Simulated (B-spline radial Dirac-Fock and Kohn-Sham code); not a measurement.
# The Lv atom: differential elastic cross section for electrons at 100 keV

Model: relativistic (Dirac) partial waves in the static field of the Dirac-Fock atom with Furness-McCarthy exchange, without polarisation or absorption potentials. Program: a radial atomic solver.

```
θ (°)  dσ/dΩ (a₀²/sr)  Sherman function
    0            1160             0.000
    1             264             0.000
    2            57.4             0.000
    3            18.6             0.000
    5            3.90             0.001
    7            1.36             0.001
   10           0.434             0.001
   15           0.117            -0.003
   20          0.0465            -0.011
   25          0.0216            -0.015
   30          0.0112            -0.010
   40         0.00381             0.054
   50         0.00165             0.182
   60        0.000913             0.272
   70        0.000624             0.208
   80        0.000496             0.000
   90        0.000431            -0.261
  100        0.000394            -0.498
  110        0.000373            -0.665
  120        0.000360            -0.746
  130        0.000353            -0.744
  140        0.000351            -0.671
  150        0.000350            -0.545
  160        0.000351            -0.382
  170        0.000352            -0.196
  180        0.000352             0.000
```

The total elastic cross section is 1.28 a₀², the first transport cross section 0.00983 a₀² and the second, weighted with (3/2) sin²θ, 0.0191 a₀². The mean deflection is ⟨1 − cos θ⟩ = 0.00769, and 0.18 % of the collisions scatter beyond 90°.

On this grid of angles the cross section has a minimum near 150°.

Values without a named source are computed, but for edge energies of neutral atoms, which are taken from tables.
